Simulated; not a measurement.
Spin states of C3H2 ([C]=C=C). Each multiplicity (1, 3) was relaxed separately, from its own r2SCANh/def2-TZVP geometry; that of the singlet:

```xyz
5

C      1.9300     0.4782    -0.4677
C      0.7208     0.1784    -0.1744
C     -0.5254    -0.1302     0.1273
H     -1.0252    -0.9830    -0.3239
H     -1.1000     0.4565     0.8388
```

Charge 0. Energies are electronic, without zero-point terms. Only these multiplicities were tried. The multiplicity alone is fixed; the spatial state is the one that the search reached.

Results with frozen-core CCSD(T)/def2-TZVP (restricted for the singlet, unrestricted otherwise):

```json
[
 {"state": "singlet", "ΔE (kcal/mol)": "0.0", "<S²> of the reference": "0.00", "point group": "C2v", "bonding": "same bonds", "Hessian": "minimum"},
 {"state": "triplet", "ΔE (kcal/mol)": "30.7", "<S²> of the reference": "2.45", "point group": "C2v", "bonding": "same bonds", "Hessian": "minimum"}
]
```

- singlet: Distances (Å): C1–C2 1.294, C2–C3 1.334, C3–H4 1.089, C3–H5 1.089; angles (°): C1–C2–C3 180.0, C2–C3–H4 121.3, C2–C3–H5 121.3, H4–C3–H5 117.3.
- triplet: Distances (Å): C1–C2 1.239, C2–C3 1.370, C3–H4 1.083, C3–H5 1.083; angles (°): C1–C2–C3 180.0, C2–C3–H4 120.4, C2–C3–H5 120.4, H4–C3–H5 119.2.

singlet: The log notes that the restricted HF determinant, a minimum among restricted ones, is lowered by spin polarisation, as is common in HF with low-lying triplets, stretched bonds or diradicals.
triplet: <S²> of the reference determinant is 2.45 against 2.00 for a pure state, so the reference is a mixture of spin states; coupled cluster usually removes much, though not all, of this contamination.
triplet: The T1 diagnostic is 0.049, a warning sign for a single-reference method.
